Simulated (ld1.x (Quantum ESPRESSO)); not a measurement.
## neptunium: variants of one PAW potential

Base potential:

| Item | Value |
| --- | --- |
| Element | Np |
| Generator | ld1.x (Quantum ESPRESSO) 7.5 |
| Type | PAW |
| Functional | LDA (PZ) |
| Relativity | scalar-relativistic |
| Frozen core | [Xe] 4f14 5d10 |
| Valence charge | 15 |
| Reference configuration | 5f4 6s2 6p6 6d1 7s2 7p0 |
| Partial waves | 6s (bound): rcut 1.90, rcutus 2.50 bohr; 7s (bound): rcut 1.90, rcutus 2.50 bohr; 6p (bound): rcut 2.30, rcutus 2.60 bohr; 7p (bound, empty): rcut 2.30, rcutus 2.60 bohr; 6d (bound): rcut 3.40, rcutus 4.05 bohr; 6d channel at 2.9 Ry: rcut 3.40, rcutus 4.05 bohr; 5f (bound): rcut 1.45, rcutus 1.60 bohr; 5f channel at 0.65 Ry: rcut 1.45, rcutus 1.60 bohr |
| Local potential | all-electron potential smoothed inside 1.40 bohr (lloc = -1) |
| Core correction | Bessel-smoothed model core, default radius (core density twice the valence density) |
| Augmentation charge | PSQ, inside the norm-conserving radii |

Cutoffs, loose and tight: the cutoffs (Ry, on a coarse ladder) from which the occupation-weighted sum of valence levels, in a spherical-Bessel basis at the reference potential, stays within 10 and 1 mRy of its value at 400 Ry. They do not see the model core or the augmentation charge, which bear on the density cutoff. Test errors are all-electron minus pseudo excitation energies from the reference, over the configurations 5f4 6s2 6p6 6d1 7s1 7p0; 5f4 6s2 6p6 6d1 7s0 7p0; 5f4 6s2 6p6 6d0 7s0 7p0; 5f4 6s2 6p6 6d2 7s0 7p0; 5f3 6s2 6p6 6d2 7s1 7p0; 5f4 6s2 6p6 6d1 7s1.5 7p0; 5f5 6s2 6p6 6d0 7s2 7p0 (two spin-polarised tests are not counted in the largest error). A dash means not determined; rows that change the core or the reference have their own tests. The largest error is taken over the tests solved by every variant that gives reliable tests at all: 5f4 6s2 6p6 6d0 7s0 7p0; 5f4 6s2 6p6 6d1 7s0 7p0; 5f4 6s2 6p6 6d1 7s1 7p0; 5f4 6s2 6p6 6d2 7s0 7p0.

A true bound ghost makes a file unfit for plane-wave use even where its test errors are small: the radial tests pick states by their node count and pass the ghost by. Where a test does run into it, the solver fails or the error is huge.

Cutoffs are not given where the Bessel-basis levels miss the radial ones by over 6 mRy, ghosts where they miss by over 20 mRy; a channel whose overlap is not positive is not tested.

The default core radius of the base comes out at 1.08 bohr.

On the changes marked as counting shells twice: ld1.x takes every shell without a wave as core, so the model core holds the marked electrons as well and exchange and correlation see them twice. This cancels in the reference configuration, but the file is broken for other ones, and its errors say nothing about a proper core correction.

A file whose overlap is not positive is unfit for use, and its test errors describe a broken file.

```tsv
change	outcome	bound ghosts	largest test error (meV)
base	generated, overlap not positive	s (p not tested, overlap not positive)	-55
functional PBEsol	generated, overlap not positive	s (p not tested, overlap not positive)	-43
type RRKJ; waves now 6p (bound): rc 2.60 bohr; 6d (bound): rc 4.05 bohr; 5f (bound): rc 1.60 bohr; 6s (bound): rc 2.50 bohr; local potential the s channel; rho0 0.005 (7s counted twice)	generated, misses its reference levels by 1.99 eV	not determined	no test is counted, since the test run did not reproduce the reference configuration
waves 6p (bound): rcut 2.30, rcutus 3.40 bohr; 7p (bound): rcut 2.30, rcutus 3.40 bohr	generated, overlap not positive	s (p not tested, overlap not positive)	-101
core correction Bessel-smoothed model core inside 1.14 bohr	generated, overlap not positive	s (p not tested, overlap not positive)	-55
augmentation BESSEL, radius 1.05 bohr	failed: new_paw_hamiltonian: negative rho	–	–
waves 5f (bound): rcut 1.04, rcutus 1.10 bohr; 5f channel at 0.65 Ry: rcut 1.04, rcutus 1.10 bohr	generated, overlap not positive	s (p not tested, overlap not positive)	+19
local potential all-electron potential smoothed inside 1.80 bohr (lloc = -1)	generated, overlap not positive	s (p not tested, overlap not positive)	-9.0
waves 6d (bound): rcut 3.40, rcutus 4.36 bohr; 6d channel at 2.9 Ry: rcut 3.40, rcutus 4.36 bohr	generated, overlap not positive	s (p not tested, overlap not positive)	test run stopped at test 2 of 9 (negative rho), 1 before it not solved
waves 6s (bound): rcut 1.90, rcutus 2.92 bohr; 7s (bound): rcut 1.90, rcutus 2.92 bohr	failed: new_paw_hamiltonian: negative rho	–	–
wave 6d channel at 2.9 Ry: rcut 3.40, rcutus 4.05 bohr becomes 6d channel at 1.04 Ry: rcut 3.40, rcutus 4.05 bohr	generated, overlap not positive	s (p not tested, overlap not positive)	-55
```

Time and hardware: 11 timed runs behind this (2 unconverged or failed) lasted 0.19 to 7.3 s of wall time each (median 2.5 s), on one thread (processor not recorded).
